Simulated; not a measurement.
Reactions of `CCC=O`.

Program: an electronic-structure code. Geometries: PBE0-D4/def2-TZVP. ΔE: electronic, gas phase. CCSD(T)/CBS is the MP2 limit (def2-TZVPP, def2-QZVPP) plus CCSD(T) − MP2 in def2-TZVPP, frozen cores. This one scheme is used for every species. DFT in def2-TZVPP. Elements past krypton have def2 core potentials. For In, Se outer-core shells are correlated without core-valence functions, which leaves a few kJ/mol of doubt a bond. Scalar relativity is left out up to krypton. One conformer a species, not always the lowest.

| reaction | CCSD(T)/CBS(def2) (kJ/mol) |
| --- | --- |
| `CCC=O` + `[NH2][Al]([NH2])[OH]` → `C[NH][Al]([NH2])[OH]` + `CC=O` | 44 |
| `CCC=O` + `COC(C)=O` → `CCCC(=O)OC` + `C=O` | ? |
| `CCC=O` + `B[SeH]` → `B[Se]CC` + `C=O` | 28 |
| `CCC=O` + `CBO` → `CBOC=O` + `CC` | -8 |
| `CCC=O` + `OCO` → `O=CCOCO` + CH₄ | 35 |
| `CCC=O` + `C[NH][InH2]` → `C[N](C)[InH2]` + `CC=O` | ? |

Fill in the missing values. (Best estimate.)

The program gave: `CCC=O` + `COC(C)=O` → `CCCC(=O)OC` + `C=O`: +31.4 kJ/mol; `CCC=O` + `C[NH][InH2]` → `C[N](C)[InH2]` + `CC=O`: +23.0 kJ/mol.

Largest T1 diagnostic: 0.017, for `C[N](C)[InH2]`.

Wall-clock times of runs on species here: PBE0-D4/def2-TZVP vibrational analysis (12 runs), 1.7 s to 2.7 min each. They ran on 2 to 4 threads of various Arm Neoverse and Intel Xeon processors (where recorded). Some shared hosts; development build.
